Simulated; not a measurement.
Consider the ligand exchange at a B–C bond: `C[SiH2]CB(F)F` + `O[SiH3]` → `FB(F)O[SiH3]` + `C[SiH2]C`.

Gas-phase electronic energies from the program, PBE0-D4/def2-TZVP geometries. CBS: MP2 limit from def2 TZ/QZ plus the TZ coupled-cluster correction, frozen cores. DFT in def2-TZVPP. Each species was taken in one conformer, which may not be the lowest.

**Question.** Is it downhill or uphill in electronic energy at CCSD(T)/CBS, and by how much? (Estimate.)

**Answer.** The calculation gave: Downhill: ΔE = -1.11 eV.

**Question.** What do these levels give: r2SCAN-D4, B2PLYP, PBE, PBE0, MP2/def2-TZVPP, CCSD(T)/def2-TZVPP? (An estimate is asked.)

**Answer.** Computed: r2SCAN-D4 -1.12, B2PLYP -1.17, PBE -1.05, PBE0 -1.09, MP2/def2-TZVPP -1.11, CCSD(T)/def2-TZVPP -1.13 eV.

Largest T1 diagnostic among the species: 0.012.

From PBE to PBE0 (25 % exact exchange), in def2-TZVPP and without D4, ΔE moves by −0.05 eV. In def2-TZVPP, CCSD(T) changes the Hartree–Fock value by +0.22 eV (the triples alone add +0.03 eV) and MP2 changes it by +0.23 eV.

Wall times of runs on species here: PBE0-D4/def2-TZVP vibrational analysis (3 runs), 22 to 87 s each. They ran on 2 threads (processor not recorded). Development build of the program.
